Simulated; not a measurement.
`CCOB(F)Cl` → `COB(F)Cl` + `[CH2]` (triplet)  (formal loss of a carbene)

Computed with an electronic-structure code on PBE0-D4/def2-TZVP structures; ΔE is electronic, products minus reactants. CCSD(T)/CBS is the MP2 limit (def2-TZVPP, def2-QZVPP) plus CCSD(T) − MP2 in def2-TZVPP, frozen cores. This one scheme is used for every species. Functionals use def2-TZVPP. Triplets are unrestricted, without spin–orbit coupling. One conformer a species, not always the lowest.

| level | ΔE (eV) |
| --- | --- |
| PBE-QIDH | 4.63 |
| CCSD(T)/def2-SVP | 4.52 |
| HF/def2-QZVPP | 3.14 |
| SCS-MP2/def2-QZVPP | 4.77 |

Question: What does CCSD(T)/CBS give? (An estimate is asked.)

Answer: Computed: +4.67 eV. The listed levels differ from it by -0.04, -0.15, -1.53, 0.10 eV.

Largest T1 diagnostic among the species: 0.012.

The D4 term adds +0.11 eV with B3LYP and +0.06 eV with PBE0; it sums over pairs of atoms, weighted by their polarisabilities, and B3LYP, whose exchange is more repulsive, gets the larger term. From r2SCAN to r2SCAN0 (25 % exact exchange), in def2-TZVPP and without D4, ΔE moves by −0.04 eV.

B3LYP here is the variant with VWN-RPA as its local correlation; programs differ in this.

CCSD(T)/CBS has its own doubt, a few kJ/mol and more with outer-core shells, so smaller differences from it don't rank the levels.

Wall-clock times of runs on species here (3 to 11 atoms): PBE0-D4/def2-TZVPP single point (3 runs), 0.5 to 2.8 s each; PBE0-D4/def2-TZVP vibrational analysis (3 runs), 1.9 s to 2.6 min each. They ran on 2 to 4 threads of AMD EPYC 7B13 or AMD EPYC 7R13 (where recorded). Some hosts were shared, and the program was a development build.
